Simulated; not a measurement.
Values are calculated unless marked as measured or tabulated.
All-electron atom: Lr4+ in [Rn] 5f13. Level of theory: Dirac Kohn-Sham, LDA (Slater exchange, Perdew-Wang correlation), spin-unpolarised, spherical densities, point nucleus; open shells fill j = l - 1/2 first (a radial shooting solver on a logarithmic mesh with Libxc functionals).

Normalised radial functions P(r) = r R(r) (large component), r in bohr:

```
   r/bohr * 5f5/2 (the largest magnitude, 1.1, reaches the edge; | marks zero)
 0.001354                             *
 0.001806                             *
 0.002428                             *
 0.003239                             *
 0.004354                             *
 0.005807                             *
 0.007808                             *
  0.01041                             *
  0.01389                             *
  0.01867                             *
  0.02491                             *
  0.03349                             *
  0.04466                             |*
  0.06005                             | *
  0.08009                             |    *
   0.1077                             |        *
   0.1436                             |            *
   0.1931                             |              *
   0.2575                             |          *
   0.3462                             *
   0.4618               *             |
   0.6209    *                        |
   0.8281  *                          |
    1.113        *                    |
    1.485                *            |
    1.996                       *     |
    2.663                           * |
     3.58                             *
    4.775                             *
```

5f5/2: eigenvalue -56.410 eV, 1 radial node at r = 0.347 bohr, <r> = 0.942 bohr, 90 % of the charge inside 1.47 bohr.

Cost: the calculation behind this took 0.29 s of wall time on one thread (processor not recorded).
